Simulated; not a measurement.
Results of a calculation; reference values are marked as such.
Rf, 104 electrons, occupied as [Rn] 5f14 6d2 7s2. Code: a radial shooting solver on a logarithmic mesh with Libxc functionals. Model: Dirac Kohn-Sham, PBE, spin-unpolarised, spherical densities, finite nucleus; open shells fill j = l - 1/2 first; Fermi nuclear charge, rms radius 5.95 fm (estimated from 0.836 A^(1/3) + 0.57 fm).

Normalised radial functions P(r) = r R(r) (large component), r in bohr:

r            6p1/2    6p3/2    6d5/2
0.0007831   0.0198   0.0013   0.0000
0.000919    0.0225   0.0017   0.0000
0.001078    0.0256   0.0022   0.0000
0.001266    0.0292   0.0030   0.0000
0.001485    0.0334   0.0040   0.0000
0.001743    0.0382   0.0053   0.0000
0.002045    0.0437   0.0070   0.0000
0.0024      0.0502   0.0092   0.0001
0.002817    0.0577   0.0121   0.0001
0.003305    0.0664   0.0158   0.0002
0.003879    0.0765   0.0206   0.0003
0.004552    0.0880   0.0267   0.0004
0.005342    0.1012   0.0343   0.0006
0.006219    0.1152   0.0433   0.0010
0.007298    0.1313   0.0548   0.0015
0.008564    0.1487   0.0687   0.0023
0.01005     0.1665   0.0848   0.0034
0.01179     0.1837   0.1032   0.0052
0.01384     0.1987   0.1230   0.0077
0.01624     0.2091   0.1432   0.0112
0.01906     0.2118   0.1616   0.0163
0.02237     0.2031   0.1755   0.0231
0.02625     0.1792   0.1810   0.0323
0.0308      0.1365   0.1735   0.0440
0.03614     0.0734   0.1484   0.0582
0.04242    -0.0083   0.1025   0.0745
0.04978    -0.1019   0.0353   0.0915
0.05841    -0.1938  -0.0482   0.1067
0.06855    -0.2640  -0.1363   0.1162
0.08044    -0.2890  -0.2097   0.1153
0.0944     -0.2483  -0.2449   0.0990
0.1108     -0.1337  -0.2199   0.0640
0.13        0.0398  -0.1253   0.0110
0.1526      0.2288   0.0259  -0.0531
0.179       0.3680   0.1930  -0.1147
0.2101      0.3909   0.3146  -0.1548
0.2465      0.2606   0.3300  -0.1552
0.2893     -0.0010   0.2090  -0.1061
0.3395     -0.3068  -0.0236  -0.0130
0.3984     -0.5303  -0.2857   0.1005
0.4676     -0.5593  -0.4658   0.1984
0.5487     -0.3515  -0.4722   0.2445
0.6439      0.0390  -0.2785   0.2164
0.7556      0.4852   0.0611   0.1150
0.8867      0.8492   0.4404  -0.0373
1.032       1.0358   0.7385  -0.1994
1.211       1.0456   0.9182  -0.3581
1.422       0.9043   0.9423  -0.4824
1.668       0.6838   0.8380  -0.5610
1.958       0.4551   0.6591  -0.5934
2.297       0.2664   0.4622  -0.5865
2.696       0.1363   0.2891  -0.5501
3.164       0.0602   0.1604  -0.4933
3.713       0.0225   0.0778  -0.4227
4.357       0.0070   0.0324  -0.3448
5.113       0.0017   0.0114  -0.2674
6           0.0003   0.0033  -0.1969
7.041       0.0000   0.0007  -0.1368
8.263       0.0000   0.0001  -0.0883
9.697       0.0000   0.0000  -0.0522
11.38       0.0000   0.0000  -0.0280

6p1/2: eigenvalue -48.862 eV, 4 radial nodes at r = 0.0418, 0.126, 0.289, 0.635 bohr, <r> = 1.26 bohr, 90 % of the charge inside 1.82 bohr. 6p3/2: eigenvalue -28.530 eV, 4 radial nodes at r = 0.0534, 0.149, 0.335, 0.736 bohr, <r> = 1.54 bohr, 90 % of the charge inside 2.25 bohr. 6d5/2 (empty): eigenvalue -1.573 eV, 3 radial nodes at r = 0.134, 0.346, 0.855 bohr, <r> = 3.09 bohr, 90 % of the charge inside 5.14 bohr.

Timing: the calculation behind this needed 0.18 s (wall time) on one thread (processor not recorded).
